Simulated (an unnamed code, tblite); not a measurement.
Series SivinylX3: gap (eV) at several levels, gas phase, relaxed structures; the unnamed code, xTB through tblite. The structures are stationary points that may keep the symmetry of their start.

| species | state | geometry | GFN1-xTB | PBE-D4/def2-SVP | r2SCAN-D4/def2-TZVP | PBE0-D4/def2-SVP | PBE0-D4/def2-TZVP |
| --- | --- | --- | --- | --- | --- | --- | --- |
| Si(vinyl)(NCO)3 (C5H3N3O3Si) | singlet | PBE-D4/def2-SVP | 4.63 | 5.04 | 5.43 | 7.28 | 7.17 |
| Si(vinyl)(OMe)3 (C5H12O3Si) | singlet | PBE-D4/def2-SVP | 4.84 | 4.82 | 5.31 | 7.32 | 7.22 |
| Si(vinyl)(OAc)3 (C8H12O6Si) | singlet | PBE-D4/def2-SVP | 4.63 | 4.39 | 4.93 | 7.12 | 7.04 |
| Si(vinyl)(NHEt)3 (C8H21N3Si) | singlet | r2SCAN-D4/def2-SVP | 3.67 | 3.93 | 4.33 | 6.30 | 6.21 |

(1) Estimate the column for PBE-D4/def2-TZVP.

(1) Si(vinyl)(NCO)3 (C5H3N3O3Si) 4.98; Si(vinyl)(OMe)3 (C5H12O3Si) 4.80; Si(vinyl)(OAc)3 (C8H12O6Si) 4.39; Si(vinyl)(NHEt)3 (C8H21N3Si) 3.90.

Over the 4 species that have every level, the mean is 4.44 at GFN1-xTB, 4.55 at PBE-D4/def2-SVP, 4.52 at PBE-D4/def2-TZVP, 5.00 at r2SCAN-D4/def2-TZVP, 7.00 at PBE0-D4/def2-SVP, 6.91 at PBE0-D4/def2-TZVP. Orbital gaps grow with the share of exact exchange and aren't one observable across functionals.

The unnamed code was a development build.
